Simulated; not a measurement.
```yaml
crystal:
  periodic: [false, false, false]
  atoms:
    - {symbol: Ru, position_ang: [0.880024, -0.826070, -0.749399]}
    - {symbol: C, position_ang: [2.239773, -1.842814, -1.627736]}
    - {symbol: O, position_ang: [3.025374, -2.472345, -2.183077]}
    - {symbol: C, position_ang: [-0.018714, -0.208787, -2.276898]}
    - {symbol: O, position_ang: [-0.564727, 0.191478, -3.208363]}
    - {symbol: C, position_ang: [-0.339944, -2.219818, -0.447124]}
    - {symbol: O, position_ang: [-1.085444, -3.072350, -0.238865]}
    - {symbol: Ru, position_ang: [-0.208812, 0.964973, 1.021618]}
    - {symbol: C, position_ang: [-1.613009, -0.129076, 1.616016]}
    - {symbol: O, position_ang: [-2.459701, -0.817732, 1.983214]}
    - {symbol: C, position_ang: [-0.254423, 2.254454, 2.432047]}
    - {symbol: O, position_ang: [-0.327304, 3.032223, 3.275638]}
    - {symbol: C, position_ang: [-1.285257, 1.882722, -0.211762]}
    - {symbol: O, position_ang: [-1.927609, 2.447518, -0.982700]}
    - {symbol: Se, position_ang: [2.109764, 1.269040, 0.013872]}
    - {symbol: Se, position_ang: [1.830020, -0.453425, 1.583510]}
basis:
  gaussian: {orbitals: def2-SVPD, fitting: {mean_field: def2-universal-jkfit}}
total_charge: -1
magnetization: {spin_polarized: true, initial_magnetization: 1}
hamiltonian: {xc: {name: B3LYP}}
scf: {lower_state_search: full}
output: {forces: true}
```

```sh
$ dft run in.yaml --threads 2 --pin off --events-out ev --progress --plain --max-ram 32768MiB --backend cuda --devices 0, --max-vram 18GiB
```

It prints (some lines left out):

```
Functional definition: B3LYP
1954 factors; integrals over basis functions are off by at most 1.7e-1 eV
mean field evaluation 1: about -154338.4440 eV, gradient 5.8e1 eV
mean field evaluation 2: about -154338.4496 eV, gradient 5.8e1 eV
mean field evaluation 4: about -154345.1413 eV, gradient 3.5e1 eV
mean field evaluation 8: about -154351.3805 eV, gradient 1.6e0 eV
mean field evaluation 16: about -154351.3987 eV, gradient 1.4e-2 eV
mean field evaluation 32: about -154351.3987 eV, gradient 9.3e-6 eV
mean field evaluation 64: about -154336.5705 eV, gradient 5.5e1 eV
mean field evaluation 96: about -154248.8674 eV, gradient 1.2e2 eV
mean field evaluation 128: about -154220.8004 eV, gradient 1.3e2 eV
mean field evaluation 160: about -154209.0098 eV, gradient 1.4e2 eV
mean field evaluation 192: about -154233.8827 eV, gradient 1.3e2 eV
mean field evaluation 224: about -154233.8041 eV, gradient 1.3e2 eV
mean field evaluation 256: about -154262.8096 eV, gradient 1.2e2 eV
mean field evaluation 288: about -154206.7685 eV, gradient 1.4e2 eV
mean field evaluation 320: about -154206.7955 eV, gradient 1.4e2 eV
mean field evaluation 352: about -154351.3987 eV, gradient 8.6e-3 eV
mean field evaluation 384: about -154351.3987 eV, gradient 1.6e-2 eV
mean field evaluation 416: about -154351.3987 eV, gradient 4.8e-2 eV
mean field evaluation 448: about -154351.3987 eV, gradient 4.1e-2 eV
mean field -154351.39870836 eV, -5672.3092793966 hartree, gradient 9.3e-6 eV, S^2 0.752683; 13 other end points of the search recorded, 0 dependent functions left out
reference -154351.39913468 eV, -5672.3092950633 hartree; 93, 92 occupied and 315, 316 virtual orbitals, 1954 factors
Total energy: -154351.39913468 eV, -5672.3092950633 hartree
Atom 0 at     0.880024    -0.826070    -0.749399 Å, force     0.733850    -0.091193     0.030766 eV/Å
Atom 1 at     2.239773    -1.842814    -1.627736 Å, force    -0.180191     0.366574     0.370805 eV/Å
Atom 2 at     3.025374    -2.472345    -2.183077 Å, force     0.390290    -0.356797    -0.323138 eV/Å
Atom 3 at    -0.018714    -0.208787    -2.276898 Å, force    -0.024783     0.337163    -0.127879 eV/Å
Atom 4 at    -0.564727     0.191478    -3.208363 Å, force    -0.205676     0.050179    -0.402409 eV/Å
Atom 5 at    -0.339944    -2.219818    -0.447124 Å, force    -0.103296    -0.146441     0.312236 eV/Å
Atom 6 at    -1.085444    -3.072350    -0.238865 Å, force    -0.271323    -0.363584    -0.025106 eV/Å
Atom 7 at    -0.208812     0.964973     1.021618 Å, force     0.471475     0.340609     0.457819 eV/Å
Atom 8 at    -1.613009    -0.129076     1.616016 Å, force     0.013495    -0.339547     0.123163 eV/Å
Atom 9 at    -2.459701    -0.817732     1.983214 Å, force    -0.388085    -0.173198     0.161829 eV/Å
Atom 10 at    -0.254423     2.254454     2.432047 Å, force     0.256378    -0.350779    -0.339791 eV/Å
Atom 11 at    -0.327304     3.032223     3.275638 Å, force    -0.083093     0.420454     0.447606 eV/Å
Atom 12 at    -1.285257     1.882722    -0.211762 Å, force     0.091563     0.144120    -0.316955 eV/Å
Atom 13 at    -1.927609     2.447518    -0.982700 Å, force    -0.319775     0.241065    -0.214400 eV/Å
Atom 14 at     2.109764     1.269040     0.013872 Å, force     0.290340     2.921136    -2.775147 eV/Å
Atom 15 at     1.830020    -0.453425     1.583510 Å, force    -0.671169    -2.999761     2.620601 eV/Å
Dipole moment:     0.083887     0.017339     0.034033 e Å
```

It took 78 s on 2 threads of AMD EPYC 7R13 on a shared host and a share (18 GiB) of an NVIDIA H100 80GB HBM3, peak host memory 1.2 GiB.

In the def2 sets Ru takes a core potential; there is no spin–orbit coupling. B3LYP takes the VWN-RPA correlation.

The dipole of an ion depends on the origin.
